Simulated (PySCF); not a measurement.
Ionisation energy along the 6-electron series

Calculated with PySCF 2.14 and a two-component X2C-1e Hamiltonian (Gaussian nucleus, no Breit or QED terms), each ion in its own even-tempered basis scaled to its charge; GMP2 freezes nothing and drops the highest virtual spinors. Values in eV. NIST values: (m) measured, (s) semi-empirical, (t) theoretical.

| ion | configuration | GHF (spin-free) | GMP2 (spin-free) | GHF (screened spin-orbit) | GMP2 (screened spin-orbit) | NIST |
| --- | --- | --- | --- | --- | --- | --- |
| Cm⁹⁰⁺ | [He] 2s2 2p2 | 30991.3 | 30991.9 | 34658.8 | 34661.0 | 34600 ± 300 (t) |
| Bk⁹¹⁺ | [He] 2s2 2p2 | 31716.0 | 31716.7 | 35591.3 | 35593.5 | 35500 ± 300 (t) |
| Cf⁹²⁺ | [He] 2s2 2p2 | 32451.0 | 32451.7 | 36545.3 | 36547.5 | 36500 ± 400 (t) |

Between Z = 96 and Z = 98 the GMP2 (screened spin-orbit) value grows as Z to the power 2.57.
